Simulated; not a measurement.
One elementary step

Start structure (CH7ClOSi, singlet), relaxed at PBE0-D4/def2-TZVP:

```tsv
atom	x (Å)	y (Å)	z (Å)
Si1	-0.2209	-0.6378	-1.0560
Cl2	1.4236	0.5151	-1.5961
H3	-0.2685	-1.7464	-2.0407
H4	-1.4147	0.2236	-1.2263
C5	-0.0231	-1.2462	0.6811
H6	0.7650	2.0255	0.3145
O7	0.1450	2.1303	1.0439
H8	0.8925	-1.8313	0.7879
H9	-0.8719	-1.8831	0.9464
H10	0.0078	-0.3972	1.3666
H11	-0.4349	2.8474	0.7786
```

The step: CH₅ClSi ([CH3][SiH2][Cl]) + H₂O → CH₆OSi ([CH3][SiH2][OH]) + HCl; bonds formed: Si1–O7, Cl2–H6; bonds broken: Si1–Cl2, H6–O7. Program: an electronic-structure code. Basis: def2-TZVPP and def2-QZVPP. Cores are frozen in the correlated methods. Extrapolation: Hartree–Fock as exp(−7.88 √X), correlation as X^−2.97. Energies below are by CCSD(T) at an estimated basis limit (MP2 extrapolated from triple and quadruple zeta, plus CCSD(T) − MP2 in triple zeta).

Question: What are the electronic barrier and the energy of the step, from the start structure to the end structure? (An estimate is asked for; the value comes from the calculation.)

Answer: Computed: Barrier 98.9 kJ/mol; step energy 2.8 kJ/mol (uphill); reverse barrier, their difference, 96.1 kJ/mol. Barrier and step energy count from the start structure, the reverse barrier from the end structure.

The saddle point: One imaginary mode of 97i cm⁻¹.
```tsv
pair	start (Å)	saddle (Å)	end (Å)
Si1–O7	3.49	1.92	1.67
Cl2–H6	2.52	2.06	1.30
Si1–Cl2	2.08	2.36	4.23
H6–O7	0.96	0.99	1.80
```

Zero-point energy (harmonic, PBE0-D4): ZPE is 206.8 kJ/mol at the start and 210.5 kJ/mol at the saddle, so the barrier goes from 98.9 to 102.5 kJ/mol.

No T1 diagnostic of these runs exceeds 0.010.

The step is the kind of ligand exchange by which a precursor binds to a hydroxyl group, or is hydrolysed, in atomic layer deposition of oxides.

Labels in which every atom is bracketed show which atoms are joined, not bond orders.

For scale, one of the runs: CCSD(T)/def2-TZVPP, 244 basis functions, launched by `dft run in.yaml --threads 4 --pin off --events-out ev --progress --plain --max-ram 9574MiB`. Time: 2.1 min of wall clock on 4 CPU threads of an Arm Neoverse V1; the host was shared. Peak host memory: 4.7 GiB.
